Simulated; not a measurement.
`B[SiH2]CCl` → `BC([SiH3])Cl`  (isomerisation)

Gas-phase electronic energies from the program, PBE0-D4/def2-TZVP geometries. CCSD(T)/CBS adds triple-zeta CCSD(T) − MP2 to the extrapolated MP2 energy (def2 sets, frozen cores). DFT in def2-TZVPP. One conformer a species, not always the lowest. Close contacts that the SMILES don't draw, and that count in the energies: Cl···B 2.22 Å in `B[SiH2]CCl`.

`B[SiH2]CCl`:

Z-matrix (Å, degrees):
```
B
Cl 1 2.224
Si 1 2.017 2 82.2
H 1 1.198 2 100.3 3 -117.0
H 1 1.196 2 103.0 3 121.3
C 2 1.821 1 86.8 3 14.0
H 3 1.491 1 121.0 2 -127.5
H 3 1.490 1 117.9 2 97.4
H 6 1.088 2 107.2 1 -138.3
H 6 1.089 2 106.1 1 104.2
```

`BC([SiH3])Cl`:

```xyz
10

B    -1.215    0.837   -0.425
C    -0.476    0.022    0.637
Si    1.196   -0.471   -0.155
Cl   -1.242   -1.505    1.172
H    -2.087    0.364   -1.087
H    -0.830    1.952   -0.632
H    -0.196    0.594    1.526
H     1.916   -1.318    0.824
H     1.985    0.753   -0.453
H     0.949   -1.228   -1.406
```

```tsv
level	ΔE (kcal/mol)
ωB97M-V	-10.0
BHLYP	-12.5
```

Q: What does CCSD(T)/CBS give? (An estimate is asked.)

A: the program gave: -9.8 kcal/mol. The listed levels differ from it by -0.2, -2.7 kcal/mol.

Q: What do rigid-rotor, harmonic-oscillator terms from PBE0-D4/def2-TZVP frequencies (298.15 K, 1 bar) make of the CCSD(T)/CBS value? (Estimate.)

A: The calculation gave: ΔZPE = -1.8 kcal/mol, ΔH = -11.3 kcal/mol, ΔS = 7 J/(mol·K), ΔG = -11.8 kcal/mol.

Largest T1 diagnostic among the species: 0.011.

At CCSD(T), def2-SVP lies −1.5 kcal/mol from the extrapolated value and def2-TZVPP +0.0 kcal/mol. From PBE to PBE0 (25 % exact exchange), in def2-TZVPP and without D4, ΔE moves by −1.1 kcal/mol.

CCSD(T)/CBS has its own doubt, a few kJ/mol and more with outer-core shells, so smaller differences from it don't rank the levels.

Wall-clock times of runs on species here (10 atoms): CCSD(T)/def2-SVP single point (2 runs), 3.5 to 6 s each; PBE0-D4/def2-TZVPP single point (2 runs), 4.1 to 7.5 s each; B97M-V/def2-TZVPP single point (2 runs), 15 to 19 s each; PBE0-D4/def2-TZVP relaxation (2 runs), 49 to 69 s each; CCSD(T)/def2-TZVPP single point (2 runs), 1.9 to 2.2 min each; PBE0-D4/def2-TZVP vibrational analysis (2 runs), 2.9 to 4.4 min each. They ran on 2 threads of Arm Neoverse V2 or Intel Xeon Platinum 8259CL. The hosts were shared with other jobs. The program was a development build.
